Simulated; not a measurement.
A set of 12 reactions (ligand exchange), with CCSD(T)/CBS values in kJ/mol:

| reaction | ΔE |
| --- | --- |
| `N[SiH2]S[SiH](N)F` + `N[SiH](S)Cl` → `N[SiH2]S[SiH](N)Cl` + `N[SiH](F)S` | -2.4 |
| `CBCCCl` + `CC(=O)O` → `CBOC(C)=O` + `CCCl` | -111.1 |
| `BCO[SiH2][SiH3]` + `O=CO` → `O=CO[SiH2][SiH3]` + `BCO` | 0.9 |
| `[SiH3][C]1([SiH3])[AlH][SiH2]1` + `N[AsH2]` → `N[AsH][SiH3]` + `[SiH3][CH]1[AlH][SiH2]1` | 16.2 |
| `[SiH3][SiH2]B1C[SiH2]1` + `BNC=C` → `BN(C=C)[SiH2][SiH3]` + `B1C[SiH2]1` | -19.0 |
| `C[O][InH][CH2]F` + HBr → `C[O][InH][Br]` + `CF` | -187.5 |
| `N[SiH2]B(N)O` + CH₃NH₂ → `CNB(N)O` + `N[SiH3]` | -98.9 |
| `N[CH](N)[GaH][Cl]` + HCl → `[Cl][GaH][Cl]` + `NCN` | -126.2 |
| `[CH3][SnH2][I]` + H₂Se → `[CH3][SnH2][SeH]` + HI | 39.2 |
| `[SiH3][C]1([SiH3])[AlH][SiH2]1` + `OCF` → `FCO[SiH3]` + `[SiH3][CH]1[AlH][SiH2]1` | -39.0 |
| `CCB(N)Cl` + H₂S → `CCB(S)Cl` + NH₃ | 48.4 |
| `N[SiH2]B(N)O` + `C=CS` → `C=CS[SiH2]N` + `NBO` | -95.5 |

Gas-phase electronic energies from the program, PBE0-D4/def2-TZVP geometries. CCSD(T)/CBS adds triple-zeta CCSD(T) − MP2 to the extrapolated MP2 energy (def2 sets, frozen cores). This one scheme is used for every species. Functionals use def2-TZVPP. B3LYP here is the variant with VWN-RPA as its local correlation; programs differ in this. def2 core potentials past Kr. For As, Br, Ga, I, In, Se, Sn outer-core shells are correlated without core-valence functions, which leaves a few kJ/mol of doubt a bond. Scalar relativity is left out up to krypton. One conformer a species, not always the lowest. Close contacts that the SMILES don't draw, and that count in the energies: O···B 1.68 Å in `BCO`; H···Al 1.88 Å in `[SiH3][C]1([SiH3])[AlH][SiH2]1`; H···Al 1.90 Å in `[SiH3][CH]1[AlH][SiH2]1`; Ga···N 2.12 Å in `N[CH](N)[GaH][Cl]`.

Give the mean, mean absolute and largest difference (level minus CCSD(T)/CBS, kJ/mol) for: PBE-D4, r2SCAN-D4, PBE0-D4, ωB97X-V, ωB97M-V, B2PLYP, PBE, PBE0, B3LYP, HF/def2-TZVPP, MP2/def2-TZVPP, SCS-MP2/def2-TZVPP, CCSD/def2-TZVPP, HF/CBS(def2). (Best estimate.)

The calculation gave: 
```
             level  mean  mean absolute  largest
            PBE-D4   4.6            8.5     19.1
         r2SCAN-D4   0.6            3.2     11.4
           PBE0-D4   2.7            4.9     13.9
           ωB97X-V   0.6            2.9     -6.9
           ωB97M-V  -0.2            2.3      5.3
            B2PLYP  -1.4            4.5    -12.6
               PBE   3.9            8.8     25.3
              PBE0   2.0            5.6     19.2
             B3LYP  -0.6            7.8    -18.1
     HF/def2-TZVPP  -6.4           16.4    -46.6
    MP2/def2-TZVPP  -1.4            2.7     -6.7
SCS-MP2/def2-TZVPP  -1.8            3.1     -6.0
   CCSD/def2-TZVPP   0.0            3.3      5.8
      HF/CBS(def2)  -6.7           17.3    -47.8
```

The largest T1 diagnostic in the set is 0.016, for `O=CO` (customary mark 0.02).

CCSD(T)/CBS is a level of theory with its own doubt, and the functionals carry their triple-zeta basis error, so these figures describe this set and don't rank the functionals.

Wall-clock times of runs on species here (2 to 16 atoms): PBE-D4/def2-TZVPP single point (45 runs), 0.2 to 13 s each on 2 to 4 threads, plus one NVIDIA H100 GPU for 3 of the runs; r2SCAN-D4/def2-TZVPP single point (45 runs), 0.45 to 12 s each on 2 to 4 threads, plus one NVIDIA H100 GPU for 3 of the runs; wB97X-V/def2-TZVPP single point (45 runs), 0.45 to 17 s each on 2 to 4 threads, plus one NVIDIA H100 GPU for 3 of the runs; wB97M-V/def2-TZVPP single point (45 runs), 0.7 to 25 s each on 2 to 4 threads, plus one NVIDIA H100 GPU for 3 of the runs; PBE0-D4/def2-TZVP relaxation (45 runs), 0.6 s to 2 min each on 2 to 4 threads, plus one NVIDIA H100 GPU for 3 of the runs; PBE0-D4/def2-TZVP vibrational analysis (41 runs), 1.5 s to 5.7 min each on 2 to 4 threads, plus one NVIDIA H100 GPU for one of the runs. They ran on various AMD EPYC, Arm Neoverse and Intel Xeon processors (where recorded). Some hosts and some GPUs were shared with other jobs. The program was a development build.
